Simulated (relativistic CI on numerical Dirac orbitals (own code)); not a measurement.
# Mt107+: sensitivity of the levels to the model

Base calculation: Dirac-Coulomb-Breit CI, KLI orbitals optimised for each configuration, model QED, unscaled Slater integrals.

CI space: 1s², 1s2s, 1s2p, 1s3s, 1s3p, 1s3d, 1s4s, 1s4p, 1s4d, 1s4f, 1s5s, 1s5p, 1s5d, 1s5f, 1s5g, 1s6s, 1s6p, 1s6d, 2s². Levels of other configurations are missing.

Variants: (1) valence Slater integrals scaled by 0.9; (2) configuration mixing switched off; (3) QED terms removed. Shifts of the energy above 1s² ¹S0, in eV, for the lowest level and the first level of each name with at least 55 % of one term (blank where a level changes its place among those of its configuration and J or its character, or is not in the variant):

```tsv
Level	Base	Δ(1)	Δ(2)	Δ(3)
1s² ¹S0	0	0	0	0
1s2s ³S1	144496	+7	-3	+374
1s2p ³P°1	144565	0	-2	+440
1s2p ³P°0	144816	+3	-1	+440
1s2s ¹S0	144932	-22	-1	+374
1s2p ³P°2	155050	+2	-3	+449
1s2p ¹P°1	155125	-3	-3	+449
1s3s ³S1	174641	+2	-3	+445
1s3p ³P°1	174650	0	-3	+465
1s3p ³P°0	174711	+1	-3	+465
1s3s ¹S0	174754	-6	-4	+444
1s3p ³P°2	177777	+1	-3	+466
1s3d ³D2	177780	0	-3	+473
1s3d ³D1	177794	0	-3	+473
```

At this charge energies of transitions that change n are usually good to better than 1 %, and those within a shell (Δn = 0) to a few per cent.

Ionisation energy from the two ground configurations alone: base 196413 eV; QED terms removed 196888 eV. The NIST ASD value (theoretical) is 196392 eV.

LS names give the leading component of a level, which can be under half, so a name can repeat, a term be missing and a line seem to break the LS rules.

Time and hardware: 4 timed runs behind this needed 0.25 to 2.1 s of wall time each, on one thread (processor not recorded).
